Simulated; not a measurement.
Reactions of C2H9ClSi2, SMILES `C[SiH2][SiH](C)Cl`.

Computed with an electronic-structure code on PBE0-D4/def2-TZVP structures; ΔE is electronic, products minus reactants. CCSD(T)/CBS is the MP2 limit (def2-TZVPP, def2-QZVPP) plus CCSD(T) − MP2 in def2-TZVPP, frozen cores. This one scheme is used for every species. DFT in def2-TZVPP. One conformer a species, not always the lowest.

```tsv
reaction	HF/CBS(def2) (kcal/mol)	PBE0-D4 (kcal/mol)	MP2/CBS(def2) (kcal/mol)	ωB97M-V (kcal/mol)	CCSD(T)/CBS(def2) (kcal/mol)
`C[SiH2][SiH](C)Cl` + `BO` → `BO[SiH2]C` + `C[SiH2]Cl`	-29.9	-17.4	-23.1	-22.5	-21.9
`C[SiH2][SiH](C)Cl` + `NCF` → `C[SiH2]NCF` + `C[SiH2]Cl`	-15.3	-7.6	-12.6	-12.1	-11.2
`C[SiH2][SiH](C)Cl` + `BS` → `BS[SiH](C)Cl` + `C[SiH3]`	-15.2	-12.3	-16.8	-14.9	-14.3
`C[SiH2][SiH](C)Cl` + `[AlH3]` → `C[SiH2][SiH]([AlH2])Cl` + CH₄	-0.1	-4.4	-0.8	-0.4	-2.3
`C[SiH2][SiH](C)Cl` + H₂O → `C[SiH2][SiH](O)Cl` + CH₄	-27.7	-22.2	-23.2	-23.9	-23.0
`C[SiH2][SiH](C)Cl` + HCl → `C[SiH](Cl)Cl` + `C[SiH3]`	-30.1	-23.0	-27.4	-26.8	-25.2
`C[SiH2][SiH](C)Cl` → `C[SiH3]` + `C[Si]Cl`	40.0	49.1	48.2	42.6	45.3
`C[SiH2][SiH](C)Cl` → `C[SiH2]C` + `[SiH]Cl`	42.3	52.3	51.6	45.6	48.2
`C[SiH2][SiH](C)Cl` + `OC=S` → `C[SiH](Cl)OC=S` + `C[SiH3]`	-29.7	-19.6	-25.4	-24.6	-23.9
`C[SiH2][SiH](C)Cl` → `C[SiH2]Cl` + `C[SiH]`	48.7	60.3	59.1	53.7	55.7
```

Largest T1 diagnostic: 0.018, for `OC=S`.

Wall times of runs on species here (2 to 14 atoms): PBE0-D4/def2-TZVPP single point (22 runs), 0.2 to 9.5 s each on 2 to 4 threads, plus one NVIDIA H100 GPU for one of the runs; PBE0-D4/def2-TZVP vibrational analysis (18 runs), 0.8 s to 3.2 min each on 2 to 4 threads. They ran on various AMD EPYC, Arm Neoverse and Intel Xeon processors (where recorded). Some hosts and some GPUs were shared, so the times are rough. The program was a development build.
